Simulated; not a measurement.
Correlation energies from several functionals, in hartree. Species: Yb+ [Xe] 4f14 6s1; Sn3+ [Kr] 4d10 5s1; Ru3+ [Kr] 4d5. All-electron calculation, non-relativistic Kohn-Sham, exchange-only B88, spin-polarised, spherical densities, point nucleus. Program: a radial shooting solver on a logarithmic mesh with Libxc functionals. Every spin shell is full or empty, so the densities are truly spherical. Functionals are evaluated on that one density, not self-consistently.

| functional | Yb+ | Sn3+ | Ru3+ |
|---|---|---|---|
| PW92 | -7.0690 | -4.6196 | -3.9135 |
| VWN5 | -7.0988 | -4.6401 | -3.9316 |
| Wigner | -3.7057 | -2.5169 | -2.1019 |
| Chachiyo | -6.9881 | -4.5601 | -3.8562 |
| PBEsol | -4.6055 | -2.9012 | -2.4230 |
| P86 | -4.6193 | -2.9031 | -2.4157 |
| AM05 | -6.6412 | -4.3070 | -3.6388 |
| OP (B88) | -3.6253 | -2.3721 | -1.9843 |
| TPSS | -4.1003 | -2.5666 | -2.1342 |
| revTPSS | -4.1371 | -2.5944 | -2.1595 |

Time and hardware: 3 timed runs behind this needed 0.26 to 0.41 s of wall time each, on one thread (processor not recorded).
